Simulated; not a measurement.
Results of a calculation; reference values are marked as such.
Q: Fr III, configuration [Hg] 6p5 (the NIST ground configuration). Level of theory: scalar-relativistic Kohn-Sham, BLYP, spin-polarised, spherical densities, finite nucleus; open shells are filled with parallel spins first (spin-orbit coupling, left out, can overturn this in heavy ions); Fermi nuclear charge, rms radius 5.6951 fm (a radial shooting solver on a logarithmic mesh with Libxc functionals). Some entries of the table are withheld. Estimate them.

| orbital | occ. | eigenvalue (eV) | <1/r> (bohr^-1) | r(max) (bohr) |
|---|---|---|---|---|
| 1s up | 1 | -101333.9 | 111.3 | 0.008955 |
| 1s down | 1 | -101333.8 | 111.3 | 0.008955 |
| 2s up | 1 | -18553.37 | 26.21 | 0.05253 |
| 2s down | 1 | -18553.36 | 26.21 | 0.05253 |
| 2p up | 3 | -15694.29 | 22.50 | 0.04426 |
| 2p down | 3 | -15694.27 | 22.50 | 0.04426 |
| 3s up | 1 | -4588.687 | 9.697 | 0.1483 |
| 3s down | 1 | -4588.669 | 9.697 | 0.1483 |
| 3p up | 3 | -3782.486 | 8.639 | 0.1497 |
| 3p down | 3 | -3782.467 | 8.639 | 0.1497 |
| 3d up | 5 | -3020.322 | 8.065 | 0.1221 |
| 3d down | 5 | -3020.304 | 8.065 | 0.1221 |
| 4s up | 1 | -1121.986 | 4.207 | 0.3316 |
| 4s down | 1 | -1121.957 | 4.207 | 0.3316 |
| 4p up | 3 | -857.9830 | 3.747 | 0.3519 |
| 4p down | 3 | -857.9523 | 3.747 | 0.3519 |
| 4d up | 5 | -571.3566 | 3.380 | 0.3561 |
| 4d down | 5 | -571.3227 | 3.380 | 0.3561 |
| 4f up | 7 | -260.1947 | 3.019 | 0.3141 |
| 4f down | 7 | -260.1579 | 3.019 | 0.3141 |
| 5s up | 1 | -237.5462 | 1.842 | 0.7037 |
| 5s down | 1 | -237.4675 | 1.842 | 0.7038 |
| 5p up | 3 | -159.4818 | 1.589 | 0.7823 |
| 5p down | 3 | -159.4051 | 1.590 | 0.7823 |
| 5d up | 5 | -73.5152 | 1.273 | 0.9069 |
| 5d down | 5 | -73.3787 | 1.274 | 0.9068 |
| 6s up | 1 | (1) | 0.7485 | 1.571 |
| 6s down | 1 | (2) | 0.7509 | 1.567 |
| 6p up | 3 | -26.9337 | 0.5934 | (3) |
| 6p down | 2 | -26.2931 | 0.5922 | (4) |
| 7s up | 0 | -12.3645 | 0.3121 | 3.745 |
| 7s down | 0 | -12.2076 | 0.3085 | 3.777 |
| 6d up | 0 | (5) | 0.3750 | 2.831 |
| 6d down | 0 | (6) | 0.3662 | 2.885 |
| 5f up | 0 | -7.1074 | 0.4838 | 1.778 |

A: 
(1) 6s up eigenvalue (eV): -43.9335
(2) 6s down eigenvalue (eV): -43.3499
(3) 6p up r(max) (bohr): 1.900
(4) 6p down r(max) (bohr): 1.898
(5) 6d up eigenvalue (eV): -11.3637
(6) 6d down eigenvalue (eV): -11.0020

Time and hardware: the run behind this took 0.61 s on one thread (processor not recorded).
